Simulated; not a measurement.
Species: Er67+. Configuration: 1s1 (the NIST ground configuration). All-electron calculation, scalar-relativistic Kohn-Sham, LDA (Slater exchange, VWN5 correlation), spin-polarised, spherical densities, finite nucleus; open shells are filled with parallel spins first (spin-orbit coupling, left out, can overturn this in heavy ions); Fermi nuclear charge, rms radius 5.2516 fm. Program: a radial shooting solver on a logarithmic mesh with Libxc functionals.

Normalised radial functions P(r) = r R(r), r in bohr:

| r | 1s up | 2s up | 2p up |
|---|---|---|---|
| 0.000891 | 1.3899 | 0.5297 | 0.0126 |
| 0.001071 | 1.6112 | 0.6132 | 0.0172 |
| 0.001298 | 1.8748 | 0.7122 | 0.0238 |
| 0.00156 | 2.1610 | 0.8191 | 0.0325 |
| 0.00189 | 2.4967 | 0.9436 | 0.0450 |
| 0.002272 | 2.8543 | 1.0748 | 0.0614 |
| 0.002753 | 3.2639 | 1.2229 | 0.0849 |
| 0.003309 | 3.6874 | 1.3729 | 0.1158 |
| 0.004009 | 4.1539 | 1.5330 | 0.1596 |
| 0.004819 | 4.6124 | 1.6827 | 0.2166 |
| 0.005839 | 5.0842 | 1.8241 | 0.2967 |
| 0.007019 | 5.5053 | 1.9310 | 0.3991 |
| 0.008505 | 5.8793 | 1.9928 | 0.5402 |
| 0.01022 | 6.1376 | 1.9808 | 0.7161 |
| 0.01239 | 6.2594 | 1.8651 | 0.9502 |
| 0.01489 | 6.1954 | 1.6268 | 1.2299 |
| 0.01804 | 5.9086 | 1.2182 | 1.5824 |
| 0.02169 | 5.4119 | 0.6579 | 1.9744 |
| 0.02628 | 4.6813 | -0.0979 | 2.4239 |
| 0.03158 | 3.8301 | -0.9504 | 2.8627 |
| 0.03827 | 2.8740 | -1.8945 | 3.2774 |
| 0.04637 | 1.9592 | -2.7693 | 3.5780 |
| 0.05574 | 1.2172 | -3.3995 | 3.6868 |
| 0.06753 | 0.6457 | -3.6999 | 3.5524 |
| 0.08118 | 0.3002 | -3.5705 | 3.1676 |
| 0.09836 | 0.1106 | -3.0287 | 2.5434 |
| 0.1182 | 0.0337 | -2.2591 | 1.8365 |
| 0.1433 | 0.0073 | -1.4143 | 1.1303 |
| 0.1722 | 0.0012 | -0.7526 | 0.6001 |
| 0.2086 | 0.0001 | -0.3111 | 0.2507 |
| 0.2508 | 0.0000 | -0.1032 | 0.0850 |

1s up: eigenvalue -66794 eV, 0 radial nodes, <r> = 0.0201 bohr, 90 % of the charge inside 0.0365 bohr. 2s up (empty): eigenvalue -16802.8 eV, 1 radial node at r = 0.0257 bohr, <r> = 0.0810 bohr, 90 % of the charge inside 0.125 bohr. 2p up (empty): eigenvalue -15955.9 eV, 0 radial nodes, <r> = 0.0705 bohr, 90 % of the charge inside 0.114 bohr.

Run time: the calculation behind this took 0.03 s on one thread (processor not recorded).
